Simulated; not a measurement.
Here is a job for the program.
Input:
```yaml
crystal:
  periodic: [false, false, false]
  atoms:
    - {symbol: F, position_ang: [-0.00000000, -0.00000000, -1.04610145]}
    - {symbol: Cl, position_ang: [0.00000000, 0.00000000, 0.55381842]}
basis:
  gaussian:
    orbitals: 6-31G
hamiltonian:
  xc: hf
total_charge: 1
magnetization: {spin_polarized: true, initial_magnetization: 1}
```

Question: What does this run give for the <S^2>, total energy, number of basis functions?

Answer: 
```json
{
 "<S^2>": "0.792",
 "total_energy": "-558.3157 Eh",
 "number_of_basis_functions": "22"
}
```
